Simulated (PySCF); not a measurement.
Run record: excited-state job, C4H10F2Zn2.

Method: TDDFT CAM-B3LYP/def2-SVPD, vertical, gas phase, core orbitals frozen in the response (PySCF 2.14.0, density-fitted response routines). Geometry: PBE0-D3(BJ)/def2-SVP. The input is one job of a driver script: a line of settings, then coordinates in Å.

Command:
```bash
OMP_NUM_THREADS=2 python probes_run.py task.json out
```

Input:
```
{"job": {"kind": "uv", "xc": "CAM-B3LYP", "basis": "def2-SVPD", "ip": false, "nstates": 15}, "charge": 0, "multiplicity": 1}
Zn    -1.340250     0.582778     0.668642
C     -2.463396     1.387920     2.050629
C     -1.702001     1.915621     3.264905
F     -0.811194    -1.156077    -0.004234
Zn     0.379339    -0.599347    -1.438276
C      1.515674    -1.424434    -2.797402
C      2.887196    -1.869315    -2.295946
F     -0.151463     1.139130    -0.765502
H     -3.038526     2.201924     1.576988
H     -3.206046     0.633812     2.361619
H     -2.379201     2.371998     4.007811
H     -1.150238     1.117181     3.786935
H     -0.964405     2.687000     2.990499
H      0.963334    -2.286253    -3.209929
H      1.624067    -0.709194    -3.630431
H      3.485501    -1.025951    -1.915023
H      3.482751    -2.345125    -3.095057
H      2.812548    -2.604729    -1.478510
```

Output:
```
coarse grid: 70920 points
cycle   1  E = -3916.1963386832  dE = -4.224e-01  |g| = 1.076e+00  |ddm| = 5.409e+00
cycle   2  E = -3916.0360215462  dE =  1.603e-01  |g| = 1.561e+00  |ddm| = 3.293e+00
cycle   3  E = -3916.3822214798  dE = -3.462e-01  |g| = 7.030e-02  |ddm| = 1.831e+00
cycle   4  E = -3916.3830214855  dE = -8.000e-04  |g| = 5.502e-02  |ddm| = 1.764e-01
cycle   5  E = -3916.3836190003  dE = -5.975e-04  |g| = 9.043e-03  |ddm| = 8.065e-02
cycle   6  E = -3916.3836350485  dE = -1.605e-05  |g| = 3.101e-03  |ddm| = 1.582e-02
cycle   7  E = -3916.3836381263  dE = -3.078e-06  |g| = 7.591e-04  |ddm| = 8.732e-03
final grid: 147840 points
cycle   8  E = -3916.3834879775  dE = -2.481e-07  |g| = 7.127e-04  |ddm| = 3.252e-03
cycle   9  E = -3916.3834879684  dE =  9.043e-09  |g| = 8.494e-04  |ddm| = 2.100e-03
cycle  10  E = -3916.3834880790  dE = -1.105e-07  |g| = 5.701e-05  |ddm| = 9.310e-04
cycle  11  E = -3916.3834880799  dE = -9.341e-10  |g| = 3.350e-05  |ddm| = 1.300e-04
cycle  12  E = -3916.3834880803  dE = -3.956e-10  |g| = 7.628e-06  |ddm| = 1.023e-04
converged SCF energy = -3916.3834880803

Static polarisability (au): isotropic 96.509, principal 78.497 84.072 126.959

Singlet excitations
state   eV       nm        f      main configurations
  1   6.0586    204.6   0.44068   H->L 0.86
  2   6.3393    195.6   0.05064   H->L+1 0.79
  3   6.3809    194.3   0.00559   H-1->L 0.66, H->L+2 0.22
  4   6.5860    188.3   0.10669   H-1->L+1 0.50, H->L+3 0.16, H->L+4 0.11
  5   7.1749    172.8   0.00021   H->L+4 0.48, H->L+3 0.36, H-1->L+6 0.11
  6   7.4464    166.5   0.00244   H->L+2 0.37, H-1->L 0.19, H->L+3 0.15
  7   7.4903    165.5   0.06807   H-1->L+4 0.39, H-1->L+3 0.23, H->L+6 0.20
  8   7.5288    164.7   0.04558   H-1->L+2 0.36, H->L+5 0.23, H-1->L+3 0.18
  9   7.7554    159.9   0.00047   H-1->L+1 0.41, H->L+4 0.20, H->L+3 0.20
 10   7.9309    156.3   0.00642   H-1->L+4 0.28, H-1->L+3 0.27, H-1->L+2 0.24
 11   8.0674    153.7   0.00002   H-2->L 0.74, H-3->L+2 0.12
 12   8.1108    152.9   0.01811   H-3->L 0.71, H-2->L+2 0.13
 13   8.4846    146.1   0.06283   H-6->L 0.59, H-3->L+1 0.16, H-2->L+2 0.10
 14   8.5036    145.8   0.00152   H->L+7 0.43, H-1->L+5 0.23, H-2->L+1 0.09
 15   8.5189    145.5   0.15147   H->L+5 0.33, H-1->L+7 0.29, H-1->L+2 0.14

Triplet excitations (Tamm-Dancoff, eV): 5.2124 5.4393 5.8988 6.0112
```

The SCF starts on a coarse grid where the log names one; the energy can jump when the final grid takes over, and dE then counts from the start density on the new grid. H and L stand for HOMO and LUMO; the number after each pair is its weight.

Question: Give the mean polarisability as a volume in Å³, and the ratio of the largest to the smallest principal value.

Answer: 96.509 au × 0.148185 = 14.30 Å³; 126.959/78.497 = 1.62.

Question: Which computed singlet has the largest oscillator strength, and what do all of them sum to?

Answer: State 1 at 6.06 eV (205 nm), f = 0.441; the 15 states sum to 0.961.

In short: HOMO -8.67 eV, LUMO 0.02 eV; lowest singlet 6.06 eV; lowest triplet 5.21 eV (Tamm–Dancoff); mean polarisability 96.5 au.

Time: 78 s wall, 2.9 min CPU (with the writing of density and orbital grids); peak memory 1.8 GiB. Hardware: 2 threads of an Intel Xeon 6975P-C, no GPU, on a shared host.
Labels such as C1 count atoms from 1, the log's own numbers from 0.
